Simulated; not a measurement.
Reactions of `CC(C)=N[SiH3]`.

Program: an electronic-structure code. Geometries: PBE0-D4/def2-TZVP. ΔE: electronic, gas phase. CBS: MP2 limit from def2 TZ/QZ plus the TZ coupled-cluster correction, frozen cores. This one scheme is used for every species. Double bonds are as drawn, so ΔE can hold a change between cis and trans. DFT in def2-TZVPP. Elements past krypton have def2 core potentials. For As, Ge, Sn outer-core shells are correlated without core-valence functions, which leaves a few kJ/mol of doubt a bond. Scalar relativity is left out up to krypton. Each species was taken in one conformer, which may not be the lowest.

| reaction | B2PLYP (kJ/mol) | MP2/CBS(def2) (kJ/mol) |
| --- | --- | --- |
| `CC(C)=N[SiH3]` + `C1[SiH2][AsH]1` → `[SiH3][As]1C[SiH2]1` + `CC(C)=N` | -8 | -17 |
| `CC(C)=N[SiH3]` → `C[Si]N(C)C` | 44 | 42 |
| `CC(C)=N[SiH3]` + `C[O][GeH]([F])[SH]` → `C[O][GeH]([F])[S]C` + `C/C=N\[SiH3]` | 31 | 33 |
| `CC(C)=N[SiH3]` + `CO[SiH](S)Cl` → `CO[SiH](Cl)SC` + `C/C=N\[SiH3]` | 30 | 31 |
| `CC(C)=N[SiH3]` + `OCS` → `[SiH3]OCS` + `CC(C)=N` | -63 | -59 |
| `CC(C)=N[SiH3]` + `COB(O)O` → `COB(O)O[SiH3]` + `CC(C)=N` | -50 | -47 |
| `CC(C)=N[SiH3]` + `B[SiH](O)[SiH3]` → `B[SiH]([SiH3])O[SiH3]` + `CC(C)=N` | -78 | -75 |
| `CC(C)=N[SiH3]` + acetonitrile → `CCC#N` + `C/C=N\[SiH3]` | 21 | 24 |
| `CC(C)=N[SiH3]` + `O=C(O)O` → `O=C(O)O[SiH3]` + `CC(C)=N` | -55 | -53 |
| `CC(C)=N[SiH3]` + `[CH3][AlH][SnH3]` → `[CH3][Al]([CH3])[SnH3]` + `C/C=N\[SiH3]` | -27 | -26 |

(1) Give the CCSD(T)/CBS values in the same order. (Best estimate.)

Largest T1 diagnostic: 0.014, for `O=C(O)O`.

Answers

(1) Computed: -15, 38, 32, 31, -61, -50, -78, 22, -55, -26 kJ/mol.

Wall times of runs on species here (6 to 14 atoms): PBE0-D4/def2-TZVPP single point (22 runs), 0.55 to 7 s each on 2 to 4 threads, plus one NVIDIA H100 GPU for 3 of the runs; PBE0-D4/def2-TZVP vibrational analysis (15 runs), 12 s to 4.8 min each on 2 to 4 threads, plus one NVIDIA H100 GPU for one of the runs. They ran on various AMD EPYC, Arm Neoverse and Intel Xeon processors. The hosts and some GPUs were shared, and the program was a development build.
